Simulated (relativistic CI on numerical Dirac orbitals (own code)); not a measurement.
No XI: q coefficients and field-shift factors

Computed by Dirac-Coulomb-Breit CI, orbitals from a KLI potential per configuration, derivatives by finite differences, unscaled Slater integrals, QED left out (own radial code, finite nucleus).

Configurations in the expansion (outside the closed core [Rn]): 5f6, 5f5 7s, 5f4 7s2. Levels of other configurations are missing.

With x = (α/α₀)² − 1 an excitation energy changes as ω = ω₀ + qx; K = 2q/ω₀ is the relative enhancement. Terms are leading LS components, so labels can repeat. The field-shift factor is F = δν/δ⟨r²⟩ for the transition from the lowest level.

Lowest level 5f6 5D_0.

```csv
Level,ω₀ (cm⁻¹),q (cm⁻¹),K,F (GHz/fm²)
5f6 7F_1,11683.5,19810,3.39,7.4
5f6 7F_2,20740.7,31140,3,11.9
5f6 7F_3,27324.7,36500,2.67,14.4
5f6 7F_4,32315.3,39090,2.42,15.8
5f6 7F_0,34394.0,33700,1.96,14.6
5f6 7F_6,34584.4,25010,1.45,12.1
5f6 7F_5,35633.5,38480,2.16,16.1
5f6 5L_6,45721.9,33110,1.45,16
5f6 7F_1,46492.1,40430,1.74,18.3
5f6 3F_2,50934.8,23280,0.914,13.9
5f6 3G_3,53542.3,25950,0.969,15
5f6 5L_7,56407.0,34700,1.23,18
5f6 3I_5,56412.3,32820,1.16,17.4
5f6 5D_2,56547.7,42390,1.5,20.2
5f6 5H_4,56897.0,29530,1.04,16.5
5f6 5L_6,61847.5,45490,1.47,21.9
5f6 5D_3,63054.7,38850,1.23,20.1
5f6 5L_8,63329.0,38890,1.23,20.2
5f6 3M_10,64275.2,35110,1.09,19.2
5f6 5G_4,64574.8,35590,1.1,19.3
5f6 5G_5,65210.8,28980,0.889,17.5
5f6 5G_2,66658.2,35150,1.05,19.5
5f6 5L_9,67525.5,41720,1.24,21.6
```

At this charge energies of transitions that change n are usually good to better than 1 %, and those within a shell (Δn = 0) to a few per cent. Terms inside the open d or f shell come out 10 to 20 % too wide with unscaled integrals. Levels and lines within the n = 5 or 6 shells can be off by up to 10 % or somewhat more, and those that change n by about 2 %, since core polarisation is missing.
